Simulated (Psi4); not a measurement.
C2H6N (SMILES C[CH]N), doublet, at a GFN2-xTB geometry; MP2/6-31G in Psi4 1.11.

Starting point, a job that works:

Psi4 was given this input:
```
memory 2 GB

molecule mol {
0 2
C    -1.241027    0.218321    0.058090
C     0.041878   -0.527900    0.050800
N     1.227038    0.197028   -0.129007
H    -2.038419   -0.413925    0.444645
H    -1.163761    1.106736    0.686271
H    -1.541783    0.552528   -0.944774
H     0.062801   -1.528630   -0.347993
H     1.221493    1.093000    0.341349
H     2.065295   -0.331429    0.070216
}

set {
  basis 6-31g
  reference uhf
}

energy('mp2')
print_variables()
```

It converges to -133.85120 Eh.

Edit:
```diff
 0 2
-C    -1.241027    0.218321    0.058090
-C     0.041878   -0.527900    0.050800
-N     1.227038    0.197028   -0.129007
-H    -2.038419   -0.413925    0.444645
-H    -1.163761    1.106736    0.686271
-H    -1.541783    0.552528   -0.944774
-H     0.062801   -1.528630   -0.347993
-H     1.221493    1.093000    0.341349
-H     2.065295   -0.331429    0.070216
+C    -1.24102663    0.21832096    0.05808953
+C     0.04187806   -0.52789987    0.05079988
+N     1.22703780    0.19702767   -0.12900707
+H    -2.03841948   -0.41392474    0.44464473
+H    -1.21784686    0.48484549    0.24654396
+H    -1.54178267    0.55252764   -0.94477418
+H     0.06280098   -1.52863019   -0.34799316
+H     1.22149345    1.09300043    0.34134908
+H     2.06529520   -0.33142950    0.07021572
 }
```

**Question.** Predict the outcome of the edited job.

**Answer.** Atom 5 was placed far too close to atom 1. The run ends without an error, but with the wrong result: -130.91547 Eh against -133.85120 Eh for the correct input (2.94 Eh). Signs: nuclear repulsion 84.17 Eh in place of 76.51 Eh; MP2 correlation energy -0.2660 Eh in place of -0.2770 Eh.

Edit:
```diff
   reference uhf
+  maxiter 2
 }
```

**Question.** What does the program do after this edit?

**Answer.** maxiter is too small. The run doesn't converge: `Could not converge SCF iterations in 2 iterations.`.

Edit:
```diff
-}
```

**Question.** What happens when this is run?

**Answer.** The molecule block isn't closed. The program stops before any SCF cycle: `SyntaxError: '{' was never closed`.

Edit:
```diff
   reference uhf
+  frozen_core df
 }
```

**Question.** What happens when this is run?

**Answer.** An option was typed that Psi4 doesn't have. The program stops before any SCF cycle: `Fatal Error: FROZEN_CORE is not a valid option.`.
